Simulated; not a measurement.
Results of a calculation; reference values are marked as such.
Ionisation of neutral berkelium, [Rn] 5f9 7s2, to [Rn] 5f9 7s1 as the strength of local exchange is varied. Level of theory: Dirac Kohn-Sham, Slater X-alpha exchange (alpha = 2/3 is LDA exchange), no correlation, spin-unpolarised, spherical densities, finite nucleus; open shells are shared between the two j in proportion to 2j + 1; Fermi nuclear charge, rms radius 5.82 fm (estimated from 0.836 A^(1/3) + 0.57 fm) (a radial shooting solver on a logarithmic mesh with Libxc functionals).

\begin{tabular}{lrrrrr}
alpha & E(Bk) (hartree) & exchange (hartree) & IE (eV) & -e of the level emptied (eV) & <r> of it (bohr) \\ \hline
0.623 & -32140.0522 & -468.9272 & 5.685 & 3.109 (7s1/2) & 4.092 \\
0.667 & -32173.1888 & -502.5971 & 5.897 & 3.298 (7s1/2) & 4.044 \\
0.751 & -32236.5505 & -567.0748 & 6.318 & 3.679 (7s1/2) & 3.955 \\
0.852 & -32312.9102 & -644.9464 & 6.850 & 4.168 (7s1/2) & 3.851 \\
0.876 & -32331.0831 & -663.5059 & 6.981 & 4.288 (7s1/2) & 3.827 \\
0.931 & -32372.7698 & -706.1181 & 7.285 & 4.571 (7s1/2) & 3.773 \\
0.987 & -32415.2722 & -749.6194 & 7.601 & 4.867 (7s1/2) & 3.720 \\
1.048 & -32461.6358 & -797.1361 & 7.954 & 5.199 (7s1/2) & 3.664 \\
\end{tabular}

NIST Atomic Spectra Database: 6.198 eV (measured). The Delta-SCF value meets it near alpha = 0.73. Spin polarisation and multiplet splitting are left out, so open shells lie too high by an amount that depends on their filling. Sharing an open shell by 2j + 1 raises it above the true ground level by a part of the spin-orbit splitting, which enters the differences from NIST.

Beside tabulated values, note that spin-unpolarised runs miss the spin-polarisation part of the exchange energy of open shells.

Timing: 16 timed runs behind this took 0.18 to 0.31 s of wall time each (median 0.18 s), on one thread (processor not recorded).
